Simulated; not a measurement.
Reactions of FGeH5OSi (`[OH][GeH]([F])[SiH3]`).

Gas-phase electronic energies from the program, PBE0-D4/def2-TZVP geometries. CBS: MP2 limit from def2 TZ/QZ plus the TZ coupled-cluster correction, frozen cores. This one scheme is used for every species. DFT in def2-TZVPP. Elements past krypton have def2 core potentials. For Ga, Ge, In, Sb, Sn outer-core shells are correlated without core-valence functions, which leaves a few kJ/mol of doubt a bond. Scalar relativity is left out up to krypton. Each species was taken in one conformer, which may not be the lowest.

```
                                                                                       reaction  CCSD(T)/CBS(def2) (kJ/mol)
                `[OH][GeH]([F])[SiH3]` + `C[CH2][SbH2]` → `C[CH2][SbH][SiH3]` + `[OH][GeH2][F]`                         -21
                                           `[OH][GeH]([F])[SiH3]` + H₂ → `[OH][GeH2][F]` + SiH₄                          -6
        `[OH][GeH]([F])[SiH3]` + `[OH][In]([F])[F]` → `[F][In]([F])[O][SiH3]` + `[OH][GeH2][F]`                         -83
  `[OH][GeH]([F])[SiH3]` + `[OH][GeH]([OH])[OH]` → `[OH][GeH]([OH])[O][SiH3]` + `[OH][GeH2][F]`                         -87
    `[OH][GeH]([F])[SiH3]` + `F[CH2][SnH2][SH]` → `[OH][GeH]([F])[F]` + `[SiH3][CH2][SnH2][SH]`                        -188
         `[OH][GeH]([F])[SiH3]` + `C=C[Si](N)(O)Cl` → `C=C[Si](N)(Cl)O[SiH3]` + `[OH][GeH2][F]`                           ?
`[OH][GeH]([F])[SiH3]` + `[CH3][Ga]([CH3])[OH]` → `[CH3][Ga]([CH3])[O][SiH3]` + `[OH][GeH2][F]`                           ?
             `[OH][GeH]([F])[SiH3]` + `O[Si](O)(F)Cl` → `O[Si](F)(Cl)O[SiH3]` + `[OH][GeH2][F]`                         -89
```

(1) Fill in the missing values. (An estimate is asked.)

Largest T1 diagnostic: 0.018, for `[OH][In]([F])[F]`.

Results:

(1) The calculation gave: `[OH][GeH]([F])[SiH3]` + `C=C[Si](N)(O)Cl` → `C=C[Si](N)(Cl)O[SiH3]` + `[OH][GeH2][F]`: -93.9 kJ/mol; `[OH][GeH]([F])[SiH3]` + `[CH3][Ga]([CH3])[OH]` → `[CH3][Ga]([CH3])[O][SiH3]` + `[OH][GeH2][F]`: -90.9 kJ/mol.

Wall-clock times of runs on species here (2 to 15 atoms): PBE0-D4/def2-TZVPP single point (19 runs), 0.05 to 6 s each on 2 to 4 threads, plus one NVIDIA H100 GPU for 4 of the runs; PBE0-D4/def2-TZVP vibrational analysis (13 runs), 0.15 s to 3.1 min each on 2 to 4 threads, plus one NVIDIA H100 GPU for one of the runs. They ran on various AMD EPYC and Arm Neoverse processors (where recorded). Some hosts and some GPUs were shared, and the program was a development build.
